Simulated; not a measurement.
`NBC1BC1` + `CN(C)[SiH2]S` → `CN(C)BN` + `S[SiH2]C1BC1`  (redistribution)

Isolated molecules relaxed with PBE0-D4/def2-TZVP; ΔE leaves out vibrations. CCSD(T)/CBS is the MP2 limit (def2-TZVPP, def2-QZVPP) plus CCSD(T) − MP2 in def2-TZVPP, frozen cores. DFT in def2-TZVPP. B3LYP here is the variant with VWN-RPA as its local correlation; programs differ in this. Each species was taken in one conformer, which may not be the lowest.

```csv
level,ΔE (kcal/mol)
B3LYP-D4,-7.6
PBE0,-8.4
CCSD(T)/def2-TZVPP,-7.8
MP2/def2-QZVPP,-7.7
```

Problem. What does CCSD(T)/CBS give? (Best estimate.)

Solution. Computed: -7.8 kcal/mol. The listed levels differ from it by 0.2, -0.6, 0.0, 0.1 kcal/mol.

Largest T1 diagnostic among the species: 0.012.

CCSD(T)/CBS has its own doubt, a few kJ/mol and more with outer-core shells, so smaller differences from it don't rank the levels.

Wall-clock times of runs on species here (12 to 14 atoms): PBE0-D4/def2-TZVPP single point (4 runs), 1.9 to 4 s each; PBE0-D4/def2-TZVP vibrational analysis, 3 min. They ran on 4 threads of Arm Neoverse V2 (where recorded). Some hosts were shared, and the program was a development build.
